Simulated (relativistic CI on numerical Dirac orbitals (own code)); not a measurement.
Radial Dirac CI calculation of Mc²⁺.

Command:

```sh
python run_levels.py task.json out
```

Input:

```
atom Mc  Z=115  charge=2  electrons=113
nucleus A=290  rms_radius_fm=6.1036
hamiltonian dirac-coulomb  breit=on  qed=on  c_scale=1
orbitals kli  potential=per-configuration
slater_scale 0.5
correlation none
mixing on
grid step=0.0125 r_max=107.9
scf mixing=0.4 start=green max_iterations=150 tolerance=2e-08 node_fill=0.05
configurations
  [Rn] 5f14 6d10 7s2 7p
  [Rn] 5f14 6d10 7s2 7d
  [Rn] 5f14 6d10 7s 7p2
end
```

Output:

```
SCF 1: [Rn] 5f14 6d10 7s2 7p
 iter      energy (Ha)   residual   last orbital (Ha)
    1    -50877.066102   3.55e+00     -1.27928
    2    -50938.419187   1.64e+00     -0.84003
    3    -50946.166850   5.89e-01     -0.74538
    4    -50947.382030   1.19e-01     -0.75345
    5    -50947.399723   3.53e-02     -0.74334
    6    -50947.403571   1.16e-02     -0.73729
    7    -50947.407645   5.06e-03     -0.73974
    8    -50947.406594   2.25e-04     -0.73893
    9    -50947.406688   1.65e-05     -0.73889
   10    -50947.406687   6.17e-06     -0.73889
   11    -50947.406687   1.05e-06     -0.73890
   12    -50947.406687   5.80e-08     -0.73890
   13    -50947.406687   1.30e-09     -0.73890
SCF 2: [Rn] 5f14 6d10 7s2 7d
 iter      energy (Ha)   residual   last orbital (Ha)
    1    -50877.226238   3.55e+00     -0.62923
    2    -50937.997587   1.65e+00     -0.45263
    3    -50945.763284   5.89e-01     -0.41575
    4    -50946.973615   1.11e-01     -0.41324
    5    -50946.988117   3.31e-02     -0.41015
    6    -50946.992581   1.10e-02     -0.40778
    7    -50946.996127   4.15e-03     -0.40834
    8    -50946.995148   9.54e-04     -0.40810
    9    -50946.995393   2.33e-05     -0.40812
   10    -50946.995385   1.26e-05     -0.40811
   11    -50946.995387   1.79e-06     -0.40812
   12    -50946.995387   4.82e-08     -0.40811
   13    -50946.995387   4.70e-09     -0.40811
SCF 3: [Rn] 5f14 6d10 7s 7p2
 iter      energy (Ha)   residual   last orbital (Ha)
    1    -50876.973610   3.55e+00     -1.27928
    2    -50937.866513   1.64e+00     -0.84375
    3    -50945.614672   5.90e-01     -0.75376
    4    -50946.827893   1.14e-01     -0.76626
    5    -50946.843926   3.47e-02     -0.75631
    6    -50946.848268   1.17e-02     -0.75038
    7    -50946.852149   4.69e-03     -0.75302
    8    -50946.851207   2.69e-04     -0.75219
    9    -50946.851299   3.92e-05     -0.75217
   10    -50946.851304   4.90e-06     -0.75218
   11    -50946.851304   8.17e-07     -0.75218
   12    -50946.851304   6.04e-08     -0.75218
   13    -50946.851304   1.62e-09     -0.75218
orbital energies (Ha): 6s -7.1128  6p1/2 -5.5467  6p3/2 -3.4555  6d3/2 -1.6223  6d5/2 -1.4405  7s -1.3706  7p1/2 -0.9933  7p3/2 -0.7389
configuration averages (Ha): Dirac-Coulomb, Breit, QED
  7s2 7p                      -50947.406687   88.826695   62.662787
  7s2 7d                      -50946.995387   88.825246   62.662571
  7s 7p2                      -50946.851304   88.826130   62.660022
levels: no., configuration, term, J, E (cm-1), weight
   1 7s2 7p                 2P*  1/2              0.0  1.00
   2 7s2 7p                 2P*  3/2          60312.1  1.00
   3 7s 7p2                 4P   1/2          86552.8  0.59
   4 7s2 7d                 2D   3/2         127980.0  0.93
   5 7s2 7d                 2D   5/2         129736.8  0.89
   6 7s 7p2                 4P   3/2         133513.2  0.86
   7 7s 7p2                 2D   5/2         141643.1  0.50
   8 7s 7p2                 2D   3/2         145853.9  0.62
   9 7s 7p2                 2P   1/2         146451.3  0.72
  10 7s 7p2                 4P   5/2         196712.8  0.57
  11 7s 7p2                 2P   3/2         206345.1  0.66
  12 7s 7p2                 2S   1/2         206437.1  0.69
lowest total energy -50796.100407 Ha
end: converged
```

Against the reference input this run has: Slater scale 0.5. The reference run ends at -50796.100407 Ha with Breit and QED terms.

With so few configurations and no correlation, terms lie too far apart (by 10 to 50 % or more near neutrality), their order can be wrong, and levels of other configurations are missing.
